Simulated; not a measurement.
Question: Charge is removed step by step from the 3s down level of the manganese ion Mn3+, starting from [Ne] 3s(up 1, down 1) 3p6 3d4. Method: scalar-relativistic Kohn-Sham, PBEsol, spin-polarised, spherical densities, finite nucleus; open shells are filled with parallel spins first; Fermi nuclear charge, rms radius 3.7057 fm; computed with a radial shooting solver on a logarithmic mesh with Libxc functionals. At the starting occupation the eigenvalue is -118.57 eV. Estimate the energy to remove one whole electron from this level, the eigenvalue at the end, and how far E(n) bends from a straight line.

Answer: Delta-SCF 128.59 eV; final eigenvalue -138.87 eV; the deviation from the straight line is -2.539 eV at 0.5 electron removed, the largest on the grid computed. Slater's transition state (half an electron removed) gives 128.55 eV. Integrating minus the eigenvalue over the occupation (Janak's theorem) gives 128.60 eV. In this scalar-relativistic scheme the density is built from large components alone, so the theorem holds only approximately. The mean slope of the eigenvalue, de/dn, is 20.3 eV per electron.

Timing: 9 timed runs behind this took 0.18 to 0.19 s of wall time each (median 0.18 s), on one thread (processor not recorded).
